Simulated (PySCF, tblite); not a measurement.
Isomers of C7H13PS, one GFN2-xTB conformer each. Single-point energies are computed at PBE0/pcSseg-1 (PySCF, gas phase, no added dispersion term), electronic only.

Question: Rank them by PBE0/pcSseg-1 energy, lowest first (kcal/mol).
A. `[CH2:1]=[C:2]([CH3:3])[P:4]1[CH2:5][CH2:6][S:7][CH2:8][CH2:9]1` with C1–C2–P4–C5 -25°, C2–P4–C5–C6 -163°, P4–C5–C6–S7 73°, C5–C6–S7–C8 -63°, C6–S7–C8–C9 63°
B. `[S:1]=[P@:2]12[CH2:3][CH2:4][CH2:5][C@H:6]1[CH2:7][CH2:8][CH2:9]2` with S1–P2–C3–C4 -100°, P2–C3–C4–C5 -47°, C3–C4–C5–C6 49°, C4–C5–C6–C7 -141°
C. `[CH3:1][CH2:2][C:3]1=[CH:4][CH2:5][P@@:6]([CH3:7])(=[S:8])[CH2:9]1` with C1–C2–C3–C4 101°, C3–C4–C5–P6 18°, C4–C5–P6–C7 82°, C5–P6–C9–C3 23°, C2–C3–C9–P6 161°

Answer: B (0.0), C (13.0), A (43.7).

As drawn, the highest has a C=C bond outside aromatic rings, which the lowest lacks. GFN2-xTB itself gives, in the same order: 0.0, 22.5, 57.4. Both levels put the same isomer lowest; measured from each level's own lowest isomer, the values differ by up to 13.7 kcal/mol (C=C(C)P1CCSCC1: 57.4 against 43.7).

Question: Which frontier levels, dipoles and rotational constants go with these structures?

Answer: 
```
               SMILES  HOMO (eV, PBE0/pcSseg-1)  LUMO (eV)  dipole (D)       A, B, C (MHz)
S=[P@]12CCC[C@H]1CCC2                     -6.21       0.80        5.08   1543, 1201, 893.0
CCC1=CC[P@@](C)(=S)C1                     -6.33      -0.05        5.19  2378, 673.3, 652.7
       C=C(C)P1CCSCC1                     -6.35       0.03        1.25  2348, 754.4, 640.8
```

Question: What happens when harmonic zero-point energies from GFN2-xTB frequencies are added?

Answer: 
```csv
SMILES,ZPE (kcal/mol),electronic (kcal/mol),with ZPE (kcal/mol)
S=[P@]12CCC[C@H]1CCC2,117.2,0.0,0.0
CCC1=CC[P@@](C)(=S)C1,113.5,13.0,9.4
C=C(C)P1CCSCC1,113.6,43.7,40.1
```

The zero-point energies span 3.7 kcal/mol. The order is unchanged.

Wall time of the runs with 22 atoms in the input, where recorded: PBE0/pcSseg-1 NMR shielding in PySCF (3 runs), 53 s to 2.4 min each. They ran on one thread of Arm Neoverse V1 (where recorded). Each time covers all that its run computed. Some hosts were shared with other jobs, which can slow a run.
